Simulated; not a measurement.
A set of 12 reactions (substitution), with CCSD(T)/CBS values in kJ/mol:

```csv
reaction,ΔE
`[CH3][SnH]1[BH][NH]1` + `[NH2][Ga]([Cl])[Cl]` → `C[NH][Ga]([Cl])[Cl]` + `[BH]1[NH][SnH2]1`,70.6
`O=C[Se][GeH3]` + `OC[SiH2]O` → `O=CO[SiH2]CO` + `[GeH3][SeH]`,-20.7
`B/C=C(\F)Cl` + NH₃ → `B/C=C(/N)F` + HCl,-51.4
`NBC(F)F` + `OC(F)CF` → `FCC(F)OC(F)F` + `BN`,27.1
`C=C(O)C(F)F` + `OCF` → `C=C(O)OCF` + `FCF`,34.9
`C[O][SnH]([CH3])[OH]` + `C=C=N` → `C=C=NC` + `C[O][SnH2][OH]`,65.8
`CC(N)CN` + CH₃SH → `CSCN` + `CCN`,9.4
`OCC(O)O` + H–F → `OC(O)CF` + H₂O,12.7
`B[C](=C)[AlH][CH3]` + `[NH2][Ge][SH]` → `C[S][Ge][NH2]` + `B[C](=C)[AlH2]`,60.4
`CC(=O)[SeH]` + H₂S → `O=C(S)[SeH]` + CH₄,1.3
`C=C[CH2][GeH]([F])[F]` + HBr → `C=CCBr` + `[F][GeH2][F]`,58.4
`OCBO[SiH3]` + `N[SiH2]F` → `OCN[SiH2]F` + `BO[SiH3]`,42.4
```

Computed with an electronic-structure code on PBE0-D4/def2-TZVP structures; ΔE is electronic, products minus reactants. CBS: MP2 limit from def2 TZ/QZ plus the TZ coupled-cluster correction, frozen cores. This one scheme is used for every species. Double bonds are as drawn, so ΔE can hold a change between cis and trans. Functionals use def2-TZVPP. B3LYP here is the variant with VWN-RPA as its local correlation; programs differ in this. def2 core potentials past Kr. For Br, Ga, Ge, Se, Sn outer-core shells are correlated without core-valence functions, which leaves a few kJ/mol of doubt a bond. Scalar relativity is left out up to krypton. One conformer a species, not always the lowest.

Question: Give the mean, mean absolute and largest difference (level minus CCSD(T)/CBS, kJ/mol) for: PBE-D4, r2SCAN-D4, PBE0-D4, B3LYP-D4, r2SCAN, PBE0, B3LYP, HF/def2-TZVPP, CCSD/def2-TZVPP, CCSD(T)/def2-TZVPP, HF/def2-QZVPP, SCS-MP2/def2-QZVPP, HF/CBS(def2), CCSD/CBS(def2). (An estimate is asked.)

Answer: The calculation gave: 
| level | mean | mean absolute | largest |
| --- | --- | --- | --- |
| PBE-D4 | -3.9 | 6.0 | -12.9 |
| r2SCAN-D4 | -3.8 | 5.0 | -9.4 |
| PBE0-D4 | -4.4 | 4.4 | -10.8 |
| B3LYP-D4 | -5.4 | 5.5 | -11.4 |
| r2SCAN | -3.9 | 5.1 | -9.2 |
| PBE0 | -4.6 | 4.9 | -11.0 |
| B3LYP | -5.8 | 6.2 | -11.5 |
| HF/def2-TZVPP | -11.2 | 13.7 | -33.8 |
| CCSD/def2-TZVPP | -2.2 | 4.4 | -9.3 |
| CCSD(T)/def2-TZVPP | -1.7 | 2.9 | -5.8 |
| HF/def2-QZVPP | -11.4 | 13.9 | -33.9 |
| SCS-MP2/def2-QZVPP | -1.9 | 2.1 | -5.6 |
| HF/CBS(def2) | -11.4 | 13.9 | -33.9 |
| CCSD/CBS(def2) | -0.4 | 1.9 | -5.3 |

The largest T1 diagnostic in the set is 0.016, for `[BH]1[NH][SnH2]1` (customary mark 0.02).

CCSD(T)/CBS is a level of theory with its own doubt, and the functionals carry their triple-zeta basis error, so these figures describe this set and don't rank the functionals.

Wall-clock times of runs on species here (2 to 15 atoms): PBE-D4/def2-TZVPP single point (48 runs), 0.2 to 39 s each on 2 to 4 threads, plus one NVIDIA H100 GPU for 3 of the runs; r2SCAN-D4/def2-TZVPP single point (48 runs), 0.45 to 29 s each on 2 to 4 threads, plus one NVIDIA H100 GPU for 3 of the runs; PBE0-D4/def2-TZVP relaxation (48 runs), 0.6 s to 2.2 min each on 2 to 4 threads, plus one NVIDIA H100 GPU for 5 of the runs; PBE0-D4/def2-TZVP vibrational analysis (36 runs), 0.8 s to 5.1 min each on 2 to 4 threads, plus one NVIDIA H100 GPU for one of the runs. They ran on various AMD EPYC, Arm Neoverse and Intel Xeon processors (where recorded). Some hosts and some GPUs were shared, so the times are rough. The program was a development build.
